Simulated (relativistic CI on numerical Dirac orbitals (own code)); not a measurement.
**Energy levels of Hs71+**

Calculated at this level of theory: Dirac-Coulomb-Breit CI, separate exchange-only KLI orbitals for each configuration, model QED, unscaled Slater integrals (own radial code, finite nucleus).

Configuration list (outside the closed core [Ar] 3d10): 4s²4p⁶4d, 4s²4p⁶4f, 4s²4p⁵4d², 4s²4p⁵4d4f, 4s4p⁶4d², 4s4p⁶4d4f, 4s²4p⁶5s, 4s²4p⁶5p, 4p⁶4d³, 4p⁵4d⁴, 4p⁵4d³4f, 4s4p⁶4f², 4s4p⁵4f³, 4p⁶4f³. Double excitations out of closed p, d and f shells are left out; levels of such configurations are missing from the list, as are those of other unlisted configurations, and high levels can miss mixing partners.

The lowest level is 4s²4p⁶4d ²D3/2, with 100 % of that term; Hund's rules for 4s²4p⁶4d give ²D with J = 3/2, in agreement.

| No. | Configuration | Term | J | E (eV) | % | Next component (%) | Landé g | jj configuration (%) |
| --- | --- | --- | --- | --- | --- | --- | --- | --- |
| 1 | 4s²4p⁶4d | ²D | 3/2 | 0.000 | 100 |  | 0.786 | 4d3/2 (100) |
| 2 | 4s²4p⁶4d | ²D | 5/2 | 136.735 | 100 |  | 1.188 | 4d5/2 (100) |
| 3 | 4s²4p⁵4d² | ⁴D° | 3/2 | 283.695 | 34 | 27 ⁴F° | 0.939 | 4p3/2^3 4d3/2^2 (100) |
| 4 | 4s²4p⁵4d² | ⁴D° | 1/2 | 287.991 | 76 | 21 ²P° | 0.184 | 4p3/2^3 4d3/2^2 (98) |
| 5 | 4s²4p⁵4d² | ⁴F° | 5/2 | 290.410 | 32 | 24 ²D° | 0.996 | 4p3/2^3 4d3/2^2 (99) |
| 6 | 4s²4p⁵4d² | ²G° | 7/2 | 291.752 | 35 | 28 ²F° | 1.014 | 4p3/2^3 4d3/2^2 (100) |
| 7 | 4s²4p⁵4d² | ²P° | 3/2 | 307.656 | 36 | 18 ⁴P° | 1.308 | 4p3/2^3 4d3/2^2 (99) |
| 8 | 4s²4p⁵4d² | ⁴D° | 5/2 | 414.985 | 47 | 21 ⁴P° | 1.263 | 4p3/2^3 4d3/2 4d5/2 (99) |
| 9 | 4s²4p⁵4d² | ⁴G° | 9/2 | 419.920 | 69 | 20 ²G° | 1.162 | 4p3/2^3 4d3/2 4d5/2 (100) |
| 10 | 4s²4p⁵4d² | ⁴F° | 7/2 | 421.996 | 42 | 30 ⁴D° | 1.235 | 4p3/2^3 4d3/2 4d5/2 (99) |
| 11 | 4s²4p⁵4d² | ⁴D° | 3/2 | 425.821 | 47 | 34 ²D° | 1.096 | 4p3/2^3 4d3/2 4d5/2 (99) |
| 12 | 4s²4p⁵4d² | ⁴P° | 5/2 | 426.334 | 37 | 34 ²F° | 1.197 | 4p3/2^3 4d3/2 4d5/2 (99) |
| 13 | 4s²4p⁵4d² | ²H° | 11/2 | 427.757 | 76 | 24 ⁴G° | 1.122 | 4p3/2^3 4d3/2 4d5/2 (100) |
| 14 | 4s²4p⁵4d² | ²G° | 7/2 | 428.847 | 45 | 30 ²F° | 1.067 | 4p3/2^3 4d3/2 4d5/2 (100) |
| 15 | 4s²4p⁵4d² | ²S° | 1/2 | 432.897 | 36 | 29 ⁴P° | 1.618 | 4p3/2^3 4d3/2 4d5/2 (100) |
| 16 | 4s²4p⁵4d² | ²G° | 7/2 | 437.391 | 34 | 33 ²F° | 1.116 | 4p3/2^3 4d3/2 4d5/2 (99) |
| 17 | 4s²4p⁵4d² | ⁴D° | 5/2 | 437.861 | 47 | 40 ²D° | 1.233 | 4p3/2^3 4d3/2 4d5/2 (99) |
| 18 | 4s²4p⁵4d² | ⁴S° | 3/2 | 440.625 | 38 | 28 ²D° | 1.466 | 4p3/2^3 4d3/2 4d5/2 (99) |
| 19 | 4s²4p⁵4d² | ²G° | 9/2 | 441.603 | 66 | 20 ²H° | 1.087 | 4p3/2^3 4d3/2 4d5/2 (100) |
| 20 | 4s²4p⁵4d² | ²F° | 5/2 | 446.936 | 48 | 39 4s²4p⁶4f ²F° | 0.879 | 4p3/2^3 4d3/2 4d5/2 (60) |
| 21 | 4s²4p⁵4d² | ²D° | 3/2 | 464.107 | 47 | 24 ⁴F° | 0.865 | 4p3/2^3 4d3/2 4d5/2 (99) |
| 22 | 4s²4p⁵4d² | ²P° | 1/2 | 472.610 | 74 | 20 ⁴D° | 0.623 | 4p3/2^3 4d3/2 4d5/2 (98) |
| 23 | 4s²4p⁶4f | ²F° | 5/2 | 501.458 | 59 | 31 4s²4p⁵4d² ²F° | 0.865 | 4f5/2 (59) |
| 24 | 4s²4p⁶4f | ²F° | 7/2 | 517.605 | 90 | 5 4s²4p⁵4d² ²F° | 1.145 | 4f7/2 (90) |
| 25 | 4s²4p⁵4d² | ⁴G° | 11/2 | 555.869 | 76 | 24 ²H° | 1.217 | 4p3/2^3 4d5/2^2 (100) |
| 26 | 4s²4p⁵4d² | ²D° | 5/2 | 561.298 | 53 | 19 ⁴P° | 1.204 | 4p3/2^3 4d5/2^2 (100) |
| 27 | 4s²4p⁵4d² | ⁴F° | 9/2 | 564.292 | 52 | 41 ²G° | 1.202 | 4p3/2^3 4d5/2^2 (100) |
| 28 | 4s²4p⁵4d² | ²F° | 7/2 | 569.061 | 48 | 41 ⁴D° | 1.234 | 4p3/2^3 4d5/2^2 (96) |
| 29 | 4s²4p⁵4d² | ²P° | 1/2 | 571.563 | 60 | 26 ²S° | 1.091 | 4p3/2^3 4d5/2^2 (100) |
| 30 | 4s²4p⁵4d² | ²P° | 3/2 | 588.455 | 55 | 23 ²D° | 1.281 | 4p3/2^3 4d5/2^2 (100) |

Energies count from the lowest computed level; ° marks odd parity. Filled j subshells are mostly left out of the jj labels.

The mean weight of the leading LS term, summed over parents, in these 30 levels is 55 %, and that of the leading jj configuration (from the same eigenvectors) 96 %, so jj coupling describes them better and the LS labels are nominal.

At this charge energies of transitions that change n are usually good to better than 1 %, and those within a shell (Δn = 0) to a few per cent.

LS names give the leading component of a level, which can be under half, so a name can repeat, a term be missing and a line seem to break the LS rules.

The calculation behind this took 2.5 s of wall time on one thread of Arm Neoverse N1. The host was shared, so the time is rough.
